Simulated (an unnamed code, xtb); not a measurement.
**Relaxing a trial structure of CH2ClF3Si**

The starting geometry of this gas-phase singlet has its atoms placed at random.

```xyz
8

C    -0.1848   -0.4397    0.8073
Cl   -1.5781    0.8518    0.2147
F    -0.0724   -1.6543    1.5079
F     1.1024   -0.7963    0.3185
F    -0.9129    0.1607   -1.1621
Si   -1.5099   -1.8983   -0.0018
H     1.0893    0.0069    1.5222
H    -0.2290   -0.4135   -0.5115
```

Guess where an optimisation with r2SCAN-D4/def2-SVP ends from this start.

It ends as a structure given below by its coordinates. Contacts that open: C1–Cl2 (1.99 → 2.99 Å), C1–H8 (1.32 → 2.20 Å), Cl2–F5 (1.68 → 3.02 Å). Contacts that close: C1–H7 (1.53 → 1.10 Å), Cl2–Si6 (2.76 → 2.13 Å), F5–H8 (1.10 → 0.98 Å).

The energy falls by 16.94 eV over 34 steps:

```tsv
step	E − E(last) (eV)
1	16.943
5	2.980
8	0.911
12	0.344
16	0.137
19	0.102
23	0.070
27	0.008
30	0.000
34	0.000
```

Final geometry (Å):

```yaml
atoms:
  - { symbol: C, position_ang: [0.1294, -0.7972, 1.0792] }
  - { symbol: Cl, position_ang: [-2.0764, 1.1133, 0.4314] }
  - { symbol: F, position_ang: [0.7170, -2.0045, 1.2436] }
  - { symbol: F, position_ang: [0.9529, -0.1049, 0.1227] }
  - { symbol: F, position_ang: [-0.6742, -0.7979, -1.4432] }
  - { symbol: Si, position_ang: [-1.7262, -0.9828, 0.3401] }
  - { symbol: H, position_ang: [0.2354, -0.2068, 2.0065] }
  - { symbol: H, position_ang: [0.1467, -0.4019, -1.0851] }
```

From the same start GFN2-xTB ends elsewhere, in pieces: CH2F2 + ClFSi.

From so rough a start the end depends on the optimiser's path, so another program may land elsewhere. The end wasn't checked by frequencies. Run with the unnamed code, 47 s on 2 threads of Intel(R) Xeon(R) 6975P-C (Granite Rapids), with other jobs on the host.
